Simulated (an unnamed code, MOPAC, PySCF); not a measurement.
B36 (hexagon with a central hole), neutral singlet in the gas phase. The multiplicity was assumed; other spin states weren't computed.

Cartesian coordinates (Å):
```xyz
36

B     -4.8356    -0.0022    -0.5014
B     -4.1501     1.4197    -0.2994
B     -3.3078     2.8818    -0.2968
B     -2.4207     4.1880    -0.4958
B     -4.1480    -1.4235    -0.3019
B     -3.3261    -0.0016     0.1484
B     -2.5189     1.4525     0.3347
B     -1.6644     2.8793     0.1492
B     -0.8463     4.3050    -0.2956
B     -3.3037    -2.8845    -0.3010
B     -2.5166    -1.4547     0.3307
B     -1.6625    -0.0009     0.6134
B     -0.8316     1.4384     0.6100
B     -0.0016     2.9079     0.3363
B      0.8410     4.3054    -0.2973
B     -2.4152    -4.1898    -0.4994
B     -1.6613    -2.8814     0.1489
B     -0.8305    -1.4398     0.6126
B      0.8303     1.4399     0.6126
B      1.6612     2.8814     0.1489
B      2.4153     4.1898    -0.4993
B     -0.8410    -4.3054    -0.2971
B      0.0015    -2.9079     0.3365
B      0.8315    -1.4384     0.6105
B      1.6624     0.0010     0.6136
B      2.5165     1.4548     0.3311
B      3.3037     2.8845    -0.3007
B      0.8463    -4.3050    -0.2950
B      1.6644    -2.8793     0.1499
B      2.5188    -1.4524     0.3353
B      3.3260     0.0016     0.1490
B      4.1481     1.4235    -0.3012
B      2.4208    -4.1880    -0.4949
B      3.3078    -2.8818    -0.2959
B      4.1502    -1.4197    -0.2985
B      4.8357     0.0022    -0.5004
```
Charge 0, spin multiplicity 1.

All levels are single points at this geometry (PBE0-D3(BJ)/def2-SVP); Pople sets use spherical d functions. Orbital energies aren't observables, and empty levels follow the basis.

```
level                                 HOMO (eV)  LUMO (eV)  gap (eV)  dipole (D)  vertical IE, Delta-SCF (eV)
------------------------------------  ---------  ---------  --------  ----------  ---------------------------
B3LYP-D3(BJ)/def2-SVPD in unnamed         -5.88      -3.95      1.93        2.20                         7.02
CAM-B3LYP-D3(BJ)/def2-SVPD in unnamed     -6.76      -3.04      3.73        2.12                            –
PBE-D3(BJ)/def2-SVPD in unnamed           -5.64      -4.54      1.11        2.33                         7.16
HF/STO-3G in PySCF                        -3.43       3.00      6.43        3.01                            –
AM1 in MOPAC                              -6.48      -2.26      4.22        0.19                            –
PM3 in MOPAC                              -9.51      -4.37      5.15        1.98                            –
PM6 in MOPAC                              -6.73      -3.18      3.55        0.98                            –
PM7 in MOPAC                              -8.55      -3.47      5.07        0.68                            –
```

The unnamed code is an electronic-structure program.
